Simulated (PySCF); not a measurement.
Geometry:
| atom | x (Å) | y (Å) | z (Å) |
| --- | --- | --- | --- |
| Nb1 | 0.062 | 0.043 | 0.434 |
| Se2 | 0.346 | 0.303 | 2.698 |
| N3 | 1.800 | -0.062 | -0.474 |
| H4 | 1.993 | 0.345 | -1.387 |
| H5 | 2.672 | -0.331 | -0.025 |
| N6 | -0.935 | 1.559 | -0.317 |
| H7 | -0.994 | 2.477 | 0.117 |
| H8 | -1.634 | 1.482 | -1.053 |
| N9 | -0.937 | -1.603 | 0.051 |
| H10 | -0.742 | -2.220 | -0.734 |
| H11 | -1.534 | -2.080 | 0.722 |

Geometry: PBE0-D3(BJ)/def2-SVP; GIAO shifts from PySCF 2.14.0 with density-fitted response routines, gas phase, scalar relativity only through the core potential, averaged over equivalent atoms.

At PBE0/pcSseg-1 (def2-TZVP on Nb) (162 basis functions, 23 s wall time on 1 thread of an Arm Neoverse V2, shared host):
| atoms | δ (ppm) |
| --- | --- |
| Se2 | 2225.9 |
| N3/N6/N9 | 168.1 |
| H4/H5/H7/H8/H10/H11 | 5.85 |

δ = σ(ref) − σ, references computed at the same level: 77Se (σ = 1769.71 ppm) vs Me2Se; 15N (σ = 265.67 ppm) against NH3; 1H (σ = 31.27 ppm) against TMS.

**Question.** Predict the values at KT2/pcSseg-1 (def2-TZVP on Nb) on the same geometry.

**Answer.** 
```json
{"atoms": "Se2", "δ at KT2/pcSseg-1 (def2-TZVP on Nb)": "1908.6", "change": "-317.3"}
{"atoms": "N3/N6/N9", "δ at KT2/pcSseg-1 (def2-TZVP on Nb)": "166.3", "change": "-1.8"}
{"atoms": "H4/H5/H7/H8/H10/H11", "δ at KT2/pcSseg-1 (def2-TZVP on Nb)": "6.04", "change": "+0.19"}
```

δ = σ(ref) − σ, references computed at the same level: 77Se (1721.33 ppm) against Me2Se; NH3 for 15N (264.30 ppm); 1H (31.18 ppm) vs TMS.

The largest change is at Se2 (selenium bonded to Nb). Cost: 162 basis functions, 27 s wall time on 1 thread of an Arm Neoverse V2, shared host.

Nb is described by an effective core potential, so it has no shielding of its own here; spin–orbit effects on the atoms bonded to it, which can be large, are absent, and the values of these neighbours are rough. Relativistic effects, spin–orbit coupling among them, are left out; they matter for Se and for the light atoms bonded to it. Experimental scales use liquid or dissolved standards, which lie at an offset from isolated NH3 (liquid NH3: subtract about 20 ppm). Unscaled 15N shifts of sp2 nitrogen come out 20 to 40 ppm too high even then.
